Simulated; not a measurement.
A geometry optimisation was started from the structure below. GeH(CH3)3, start shape: square planar, trans C/C, C/H.

```xyz
14

Ge     0.0000    -0.5215     0.0000
C      1.9226    -0.5215     0.0000
H      2.2864    -0.5215     1.0275
H      2.2864    -1.4113    -0.5137
H      2.2864     0.3683    -0.5137
C      0.0000     1.4011     0.0000
H      0.0000     1.7650    -1.0275
H     -0.8898     1.7650     0.5137
H      0.8898     1.7650     0.5137
C     -1.9226    -0.5215     0.0000
H     -2.2864    -0.5215    -1.0275
H     -2.2864    -1.4113     0.5137
H     -2.2864     0.3683     0.5137
H      0.0000    -2.0027     0.0000
```
Charge 0, spin multiplicity 1.

Method: PBE-D3(BJ)/def2-TZVP, restricted.

After 24 energy evaluations the energy has fallen by 419.5 kJ/mol and the intended bonds are there, in a shape that is tetrahedral. The end point (C3v): minimum.

Final distances Ge1–C2 1.972 Å, Ge1–C6 1.972 Å, Ge1–C10 1.972 Å, Ge1–H14 1.558 Å; angles at Ge1 109, 109, 109, 110, 110, 110°.

Bonds are judged by distance (1.2 times the sum of covalent radii, 1.32 for bridging hydrogen, 1.5 where pieces are held stiffly; atoms across a flat four-ring of two O, N, S or halogen bridges, and doubly bridged s-block atoms, are not joined).
